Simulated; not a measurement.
Reactions of `NC[SiH2]P`.

Computed with an electronic-structure code on PBE0-D4/def2-TZVP structures; ΔE is electronic, products minus reactants. CBS: MP2 limit from def2 TZ/QZ plus the TZ coupled-cluster correction, frozen cores. This one scheme is used for every species. One conformer a species, not always the lowest.

```json
{"reaction": "`NC[SiH2]P` + `NS` → `PS` + `NC[SiH2]N`", "MP2/CBS(def2) (kcal/mol)": "-34.8", "CCSD(T)/CBS(def2) (kcal/mol)": "-33.0"}
{"reaction": "`NC[SiH2]P` + `OC=S` → `NCC(O)=S` + `[SiH3]P`", "MP2/CBS(def2) (kcal/mol)": "-5.4", "CCSD(T)/CBS(def2) (kcal/mol)": "-5.6"}
{"reaction": "`NC[SiH2]P` + `N[SiH2]F` → `F[SiH2]NP` + `NC[SiH3]`", "MP2/CBS(def2) (kcal/mol)": "11.2", "CCSD(T)/CBS(def2) (kcal/mol)": "11.0"}
{"reaction": "`NC[SiH2]P` + `CNP` → `CN[SiH2]CN` + `PP`", "MP2/CBS(def2) (kcal/mol)": "-12.8", "CCSD(T)/CBS(def2) (kcal/mol)": "-12.6"}
{"reaction": "`NC[SiH2]P` + `CN[SiH2]Cl` → `NC[SiH2][SiH2]Cl` + `CNP`", "MP2/CBS(def2) (kcal/mol)": "29.1", "CCSD(T)/CBS(def2) (kcal/mol)": "27.4"}
{"reaction": "`NC[SiH2]P` + `NB(O)F` → `F[SiH2]P` + `NCB(N)O`", "MP2/CBS(def2) (kcal/mol)": "-4.6", "CCSD(T)/CBS(def2) (kcal/mol)": "-4.3"}
{"reaction": "`NC[SiH2]P` + `COCOC=O` → `COC[SiH2]P` + `NCOC=O`", "MP2/CBS(def2) (kcal/mol)": "-0.6", "CCSD(T)/CBS(def2) (kcal/mol)": "-0.6"}
{"reaction": "`NC[SiH2]P` + `CC#N` → `N#C[SiH2]P` + `CCN`", "MP2/CBS(def2) (kcal/mol)": "-5.5", "CCSD(T)/CBS(def2) (kcal/mol)": "-5.6"}
```

Largest T1 diagnostic: 0.018, for `OC=S`.

Wall times of runs on species here (5 to 15 atoms): PBE0-D4/def2-TZVP relaxation (24 runs), 2.1 to 57 s each; PBE0-D4/def2-TZVP vibrational analysis (18 runs), 9 s to 3.2 min each. They ran on 2 to 4 threads of various AMD EPYC, Arm Neoverse and Intel Xeon processors (where recorded). Some hosts were shared, so the times are rough. The program was a development build.
